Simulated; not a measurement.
Species: Sg. Configuration: [Rn] 5f14 6d4 7s2. Calculated with a radial shooting solver on a logarithmic mesh with Libxc functionals: scalar-relativistic Kohn-Sham, PBE, spin-polarised, spherical densities, finite nucleus; open shells are filled with parallel spins first (spin-orbit coupling, left out, can overturn this in heavy ions); Fermi nuclear charge, rms radius 5.97 fm (estimated from 0.836 A^(1/3) + 0.57 fm).

Normalised radial functions P(r) = r R(r), r in bohr:

```
   r/bohr * 5f down, o 7s up, + 7s down (the largest magnitude, 1.12, reaches the edge; | marks zero, & curves that meet)
 0.002955                             *&
 0.004102                             *&
  0.00574                             *&
 0.007969                             *&
  0.01115                             &
  0.01548                            &*
  0.02166                           & *
  0.03007                           & *
  0.04208                            &|*
  0.05888                             |& *
  0.08174                             | +o  *
   0.1144                             |&         *
   0.1588                           & |              *
   0.2222                          &  |             *
   0.3084                             | & *
   0.4316               *             |    &
   0.5992  *                         &|
   0.8384  *                  o+      |
    1.173           *              &  |
    1.629                     *       |       &
    2.279                          *  |              +o
    3.164                            *|             &
    4.427                             *       o+
    6.146                             *  &
      8.6                             *&
    11.94                             &
    16.71                             &
```

5f down: eigenvalue -29.179 eV, 1 radial node at r = 0.332 bohr, <r> = 0.859 bohr, 90 % of the charge inside 1.33 bohr. 7s up: eigenvalue -7.459 eV, 6 radial nodes at r = 0.0116, 0.0496, 0.129, 0.278, 0.573, 1.29 bohr, <r> = 2.95 bohr, 90 % of the charge inside 4.32 bohr. 7s down: eigenvalue -5.665 eV, 6 radial nodes at r = 0.0116, 0.0496, 0.129, 0.278, 0.573, 1.28 bohr, <r> = 3.10 bohr, 90 % of the charge inside 4.62 bohr.

Run time: the calculation behind this took 0.38 s of wall time on one thread (processor not recorded).
